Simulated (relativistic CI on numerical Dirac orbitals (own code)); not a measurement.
## One change at a time: Lv⁹¹⁺

Base calculation: Dirac-Coulomb-Breit CI, orbitals from a KLI potential per configuration, QED by a radiative potential, unscaled Slater integrals.

Configurations in the expansion (outside the closed core [Ne]): 3s2 3p6 3d7, 3s2 3p5 3d8, 3s2 3p4 3d9, 3s 3p6 3d8, 3p6 3d9, 3s2 3p6 3d6 4s, 3s 3p5 3d9, 3s2 3p6 3d6 4p, 3s2 3p6 3d6 4d, 3s2 3p4 3d8 4s, 3s2 3p5 3d7 4s, 3s2 3p6 3d6 4f, 3s2 3p6 3d5 4s2, 3s2 3p4 3d8 4p, 3s2 3p6 3d5 4s 4p, 3s2 3p5 3d7 4p, 3s2 3p4 3d8 4d, 3s2 3p6 3d5 4s 4d, 3s2 3p6 3d6 5s, 3s2 3p6 3d5 4p2, 3s2 3p5 3d6 4s2, 3s2 3p5 3d7 4d, 3s 3p5 3d8 4s, 3s2 3p6 3d6 5p, 3s2 3p5 3d7 4f, 3s2 3p6 3d6 5d, 3s 3p6 3d7 4s, 3s2 3p6 3d6 5f, 3s 3p5 3d8 4d, 3s 3p6 3d7 4p, 3s2 3p5 3d7 5s, 3p6 3d8 4s, 3p6 3d8 4p, 3p6 3d7 4s2. Levels of other configurations are missing.

Variants: (1) valence Slater integrals scaled by 0.9; (2) Breit term removed; (3) configuration mixing switched off. Shifts of the energy above 3s2 3p6 3d7 4F_9/2, in eV, for the lowest level and the first level of each name with at least 55 % of one term (blank where a level changes its place among those of its configuration and J or its character, or is not in the variant):

```csv
Level,Base,Δ(1),Δ(2),Δ(3)
3s2 3p6 3d7 4F_9/2,0.00,0.00,0.00,0.00
3s2 3p6 3d7 4F_7/2,568.55,+0.66,+6.21,-0.46
3s2 3p6 3d7 2H_11/2,589.13,-2.19,+13.94,-0.55
3s2 3p6 3d7 2F_7/2,607.43,-3.37,+8.32,+0.10
3s2 3p6 3d7 2F_5/2,614.16,-3.82,+5.44,+0.23
3s2 3p6 3d7 2D_3/2,650.94,-7.02,+1.73,+1.30
3s2 3p6 3d7 4F_5/2,1148.31,+0.23,+12.97,-0.58
3s2 3p5 3d8 4G°_11/2,1202.41,+4.54,+13.70,-1.59
3s2 3p5 3d8 4F°_9/2,1235.20,+1.39,+12.31,-0.80
3s2 3p5 3d8 2P°_1/2,1260.23,-0.57,+7.58,-0.51
3s2 3p5 3d8 2P°_3/2,1288.79,-3.10,+4.30,-0.30
3s2 3p5 3d8 4G°_9/2,1782.80,+2.78,+20.87,-1.70
3s2 3p5 3d8 2H°_11/2,1814.37,-0.93,+25.23,-1.65
3s2 3p5 3d8 2G°_9/2,1852.74,-4.36,+23.40,-1.00
```

At this charge energies of transitions that change n are usually good to better than 1 %, and those within a shell (Δn = 0) to a few per cent.

Ionisation energy from the two ground configurations alone: base 14086.4 eV; Breit term removed 14099.6 eV.

LS names give the leading component of a level, which can be under half, so a name can repeat, a term be missing and a line seem to break the LS rules.

Timing: 4 timed runs behind this needed 9.5 to 12 s of wall time each, on one thread (processor not recorded).
